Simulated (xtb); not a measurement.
H3O4Si, charge -1, singlet, at a GFN2-xTB geometry (a state made from the parent by changing its charge); GFN2-xTB run with xtb 6.7.1.

xtb was given this input:
```
$ xtb mol.xyz --gfn 2 --chrg -1 --uhf 0 --json

# file mol.xyz
8

O     -1.31458623     0.85705879     0.59934530
Si    -0.10770872     0.07022187     0.04910649
O     -0.46239347    -1.27023875    -0.90634213
O      0.95474061     0.92571550    -0.93823848
O      0.93878283    -0.58851749     1.19210076
H     -1.07793761    -1.02365804    -1.58764814
H      1.21195533     1.73324700    -0.50741603
H      0.44155444    -1.08483948     1.83264969
```

**Question.** What does xtb print? Leave out banner, timings and long lists.

**Answer.** 
```
   ID    Z sym.   atoms
    1    8 O      1, 3-5
    2   14 Si     2
    3    1 H      6-8

           -------------------------------------------------
          |                Calculation Setup                |
           -------------------------------------------------

           -------------------------------------------------
          |                 G F N 2 - x T B                 |
           -------------------------------------------------

          ...................................................
          :                      SETUP                      :
          :.................................................:
          :  # basis functions                  29          :
          :  # atomic orbitals                  28          :
          :  # shells                           14          :
          :  # electrons                        32          :
          :  max. iterations                   250          :
          :  Hamiltonian                  GFN2-xTB          :
          :  restarted?                      false          :
          :  GBSA solvation                  false          :
          :  PC potential                    false          :
          :  electronic temp.          300.0000000     K    :
          :  accuracy                    1.0000000          :
          :  -> integral cutoff          0.2500000E+02      :
          :  -> integral neglect         0.1000000E-07      :
          :  -> SCF convergence          0.1000000E-05 Eh   :
          :  -> wf. convergence          0.1000000E-03 e    :
          :  Broyden damping             0.4000000          :
          :  net charge                         -1          :
          :  unpaired electrons                  0          :
          ...................................................

 iter      E             dE          RMSdq      gap      omega  full diag
   1    -19.9736946 -0.199737E+02  0.820E+00   11.26       0.0  T
   2    -20.0151001 -0.414055E-01  0.608E+00    9.60       1.0  T
   3    -20.0183475 -0.324731E-02  0.296E+00    9.68       1.0  T
   4    -20.0137707  0.457674E-02  0.138E+00    9.21       1.0  T
   5    -20.0203357 -0.656497E-02  0.372E-01    9.84       1.0  T
   6    -20.0211529 -0.817238E-03  0.152E-01    9.67       1.0  T
   7    -20.0211225  0.304285E-04  0.107E-01    9.76       1.0  T
   8    -20.0211890 -0.664547E-04  0.157E-02    9.70       2.3  T
   9    -20.0211905 -0.151366E-05  0.225E-03    9.71      15.7  T
[...]
         :: total energy             -19.914865221030 Eh    ::
[...]

     #   Z          covCN         q      C6AA      α(0)
     1   8 O        0.771    -0.641    27.195     6.989
     2  14 Si       3.110     0.633   150.930    26.422
     3   8 O        1.574    -0.570    24.517     6.681
     4   8 O        1.574    -0.570    24.517     6.681
     5   8 O        1.574    -0.570    24.517     6.681
     6   1 H        0.818     0.240     0.932     1.515
     7   1 H        0.818     0.240     0.932     1.515
     8   1 H        0.818     0.240     0.932     1.515

 Mol. C6AA /au·bohr⁶  :       1191.806505
 Mol. C8AA /au·bohr⁸  :      39809.237972
 Mol. α(0) /au        :         58.000933

Wiberg/Mayer (AO) data.
largest (>0.10) Wiberg bond orders for each atom

 ---------------------------------------------------------------------------
     #   Z sym  total        # sym  WBO       # sym  WBO       # sym  WBO
 ---------------------------------------------------------------------------
     1   8 O    1.954 --     2 Si   1.771
     2  14 Si   4.499 --     1 O    1.771     3 O    0.911     5 O    0.911
                             4 O    0.911
     3   8 O    1.986 --     6 H    0.941     2 Si   0.911
     4   8 O    1.986 --     7 H    0.941     2 Si   0.911
     5   8 O    1.986 --     8 H    0.941     2 Si   0.911
     6   1 H    0.943 --     3 O    0.941
     7   1 H    0.943 --     4 O    0.941
     8   1 H    0.943 --     5 O    0.941
 ---------------------------------------------------------------------------

Topologies differ in total number of bonds
Writing topology from bond orders to xtbtopo.mol

molecular dipole:
                 x           y           z       tot (Debye)
 q only:        0.181      -0.118      -0.083
   full:        0.526      -0.343      -0.240       1.708
molecular quadrupole (traceless):
                xx          xy          yy          xz          yz          zz
 q only:       -3.168       4.532       0.829       3.169      -2.066       2.339
  q+dip:       -3.913       5.598       1.024       3.914      -2.552       2.889
   full:       -5.043       7.215       1.320       5.046      -3.290       3.723

           -------------------------------------------------
          | TOTAL ENERGY              -19.914865221030 Eh   |
          | GRADIENT NORM               0.000030061048 Eh/α |
          | HOMO-LUMO GAP               9.706980618159 eV   |
           -------------------------------------------------

normal termination of xtb
```
